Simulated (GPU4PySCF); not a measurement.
C30H21BN2. Atoms are numbered in the order given.

```xyz
54

C      5.9928     0.3133     2.4923
C      5.4444    -0.9432     2.2160
C      4.2699    -1.0450     1.4675
C      3.6449     0.1128     0.9946
N      2.4360     0.0142     0.2270
C      2.5430    -0.1492    -1.1613
C      3.8293    -0.2645    -1.7410
C      3.9698    -0.5062    -3.0999
C      2.8412    -0.6532    -3.9179
C      1.5813    -0.5050    -3.3542
C      1.3812    -0.2157    -1.9842
B      0.0000     0.0000    -1.3192
C     -1.3812     0.2157    -1.9842
C     -1.5813     0.5050    -3.3542
C     -2.8412     0.6532    -3.9179
C     -3.9698     0.5062    -3.0999
C     -3.8293     0.2645    -1.7410
C     -2.5430     0.1492    -1.1613
N     -2.4360    -0.0142     0.2270
C     -3.6449    -0.1128     0.9946
C     -4.1892    -1.3698     1.2697
C     -5.3642    -1.4688     2.0188
C     -5.9928    -0.3133     2.4923
C     -5.4444     0.9432     2.2160
C     -4.2699     1.0450     1.4675
C     -1.2246    -0.0112     0.9244
C     -1.2196    -0.0261     2.3321
C      0.0000     0.0000     3.0036
C      1.2196     0.0261     2.3321
C      1.2246     0.0112     0.9244
C      0.0000     0.0000     0.1991
C      4.1892     1.3698     1.2697
C      5.3642     1.4688     2.0188
H      6.9117     0.3917     3.0779
H      5.9332    -1.8479     2.5849
H      3.8269    -2.0167     1.2419
H      4.7195    -0.1804    -1.1210
H      4.9733    -0.5998    -3.5232
H      2.9514    -0.8806    -4.9804
H      0.7075    -0.6412    -3.9905
H     -0.7075     0.6412    -3.9905
H     -2.9514     0.8806    -4.9804
H     -4.9733     0.5998    -3.5232
H     -4.7195     0.1804    -1.1210
H     -3.6835    -2.2602     0.8917
H     -5.7901    -2.4517     2.2332
H     -6.9117    -0.3917     3.0779
H     -5.9332     1.8479     2.5849
H     -3.8269     2.0167     1.2419
H     -2.1481    -0.0454     2.8975
H      0.0000     0.0000     4.0967
H      2.1481     0.0454     2.8975
H      3.6835     2.2602     0.8917
H      5.7901     2.4517     2.2332
```
Charge 0, spin multiplicity 1.

The structure is a stationary point at B3LYP-D3(BJ)/def2-SVP. One conformer was computed; it need not be the lowest.

Method: PBE/def2-SVP run with GPU4PySCF.

Atomic charges (e):

```csv
atom,RESP (one stage),IAO,Löwdin,meta-Löwdin
C1,-0.08,-0.14,-0.02,-0.10
C2,-0.15,-0.14,-0.02,-0.10
C3,-0.07,-0.15,-0.02,-0.11
C4,0.06,0.09,0.01,0.09
N5,0.03,-0.08,0.05,-0.07
C6,0.07,0.10,0.05,0.09
C7,-0.19,-0.19,-0.06,-0.15
C8,-0.11,-0.13,-0.02,-0.09
C9,-0.13,-0.17,-0.05,-0.13
C10,-0.12,-0.12,0.00,-0.08
C11,-0.02,-0.13,-0.06,-0.10
B12,-0.04,0.07,-0.16,-0.01
C13,0.00,-0.13,-0.06,-0.10
C14,-0.13,-0.12,0.00,-0.08
C15,-0.14,-0.17,-0.05,-0.13
C16,-0.10,-0.13,-0.02,-0.09
C17,-0.17,-0.19,-0.06,-0.15
C18,0.04,0.10,0.05,0.09
N19,0.03,-0.08,0.05,-0.07
C20,0.06,0.09,0.01,0.09
C21,-0.08,-0.15,-0.02,-0.11
C22,-0.15,-0.14,-0.02,-0.10
C23,-0.08,-0.14,-0.02,-0.10
C24,-0.14,-0.14,-0.02,-0.10
C25,-0.07,-0.15,-0.02,-0.11
C26,0.02,0.11,0.05,0.10
C27,-0.20,-0.21,-0.08,-0.18
C28,-0.11,-0.12,-0.01,-0.09
C29,-0.19,-0.21,-0.08,-0.18
C30,0.02,0.11,0.05,0.10
C31,-0.01,-0.16,-0.07,-0.12
C32,-0.07,-0.15,-0.02,-0.11
C33,-0.14,-0.14,-0.02,-0.10
H34,0.11,0.15,0.03,0.11
H35,0.12,0.15,0.03,0.11
H36,0.11,0.16,0.04,0.12
H37,0.12,0.15,0.03,0.11
H38,0.11,0.14,0.03,0.10
H39,0.10,0.14,0.03,0.10
H40,0.11,0.14,0.03,0.10
H41,0.10,0.14,0.03,0.10
H42,0.11,0.14,0.03,0.10
H43,0.11,0.14,0.03,0.10
H44,0.11,0.15,0.03,0.11
H45,0.11,0.16,0.04,0.12
H46,0.12,0.15,0.03,0.11
H47,0.11,0.15,0.03,0.11
H48,0.11,0.15,0.03,0.11
H49,0.11,0.16,0.04,0.12
H50,0.13,0.15,0.03,0.11
H51,0.12,0.14,0.03,0.11
H52,0.12,0.15,0.03,0.11
H53,0.11,0.16,0.04,0.12
H54,0.12,0.15,0.03,0.11
```

### Question
Give the Mayer and Wiberg (Löwdin basis) orders of the bonds. (An estimate is asked for; the answer gives what the named calculation found.)

### Answer

| bond | Mayer | Wiberg |
|---|---|---|
| C1–C2 | 1.38 | 1.46 |
| C2–C3 | 1.35 | 1.47 |
| C3–C4 | 1.40 | 1.41 |
| C4–N5 | 0.94 | 1.02 |
| N5–C6 | 1.09 | 1.17 |
| C6–C7 | 1.30 | 1.34 |
| C7–C8 | 1.40 | 1.51 |
| C8–C9 | 1.31 | 1.41 |
| C9–C10 | 1.40 | 1.50 |
| C6–C11 | 1.28 | 1.30 |
| C10–C11 | 1.26 | 1.36 |
| C11–B12 | 1.14 | 1.08 |
| B12–C13 | 1.14 | 1.08 |
| C13–C14 | 1.26 | 1.36 |
| C14–C15 | 1.40 | 1.50 |
| C15–C16 | 1.31 | 1.41 |
| C16–C17 | 1.40 | 1.51 |
| C13–C18 | 1.28 | 1.30 |
| C17–C18 | 1.30 | 1.34 |
| C18–N19 | 1.09 | 1.17 |
| N19–C20 | 0.94 | 1.02 |
| C20–C21 | 1.42 | 1.42 |
| C21–C22 | 1.34 | 1.46 |
| C22–C23 | 1.38 | 1.47 |
| C23–C24 | 1.38 | 1.46 |
| C20–C25 | 1.40 | 1.41 |
| C24–C25 | 1.35 | 1.47 |
| N19–C26 | 1.10 | 1.18 |
| C26–C27 | 1.31 | 1.36 |
| C27–C28 | 1.33 | 1.46 |
| C28–C29 | 1.33 | 1.46 |
| N5–C30 | 1.10 | 1.18 |
| C29–C30 | 1.31 | 1.36 |
| B12–C31 | 1.20 | 1.15 |
| C26–C31 | 1.23 | 1.27 |
| C30–C31 | 1.23 | 1.27 |
| C4–C32 | 1.42 | 1.42 |
| C1–C33 | 1.38 | 1.47 |
| C32–C33 | 1.34 | 1.46 |
| C1–H34 | 0.98 | 0.93 |
| C2–H35 | 0.97 | 0.93 |
| C3–H36 | 0.98 | 0.93 |
| C7–H37 | 0.96 | 0.92 |
| C8–H38 | 0.97 | 0.93 |
| C9–H39 | 0.98 | 0.93 |
| C10–H40 | 0.96 | 0.91 |
| C14–H41 | 0.96 | 0.91 |
| C15–H42 | 0.98 | 0.93 |
| C16–H43 | 0.97 | 0.93 |
| C17–H44 | 0.96 | 0.92 |
| C21–H45 | 0.98 | 0.93 |
| C22–H46 | 0.97 | 0.93 |
| C23–H47 | 0.98 | 0.93 |
| C24–H48 | 0.97 | 0.93 |
| C25–H49 | 0.98 | 0.93 |
| C27–H50 | 0.97 | 0.92 |
| C28–H51 | 0.96 | 0.93 |
| C29–H52 | 0.97 | 0.92 |
| C32–H53 | 0.98 | 0.93 |
| C33–H54 | 0.97 | 0.93 |
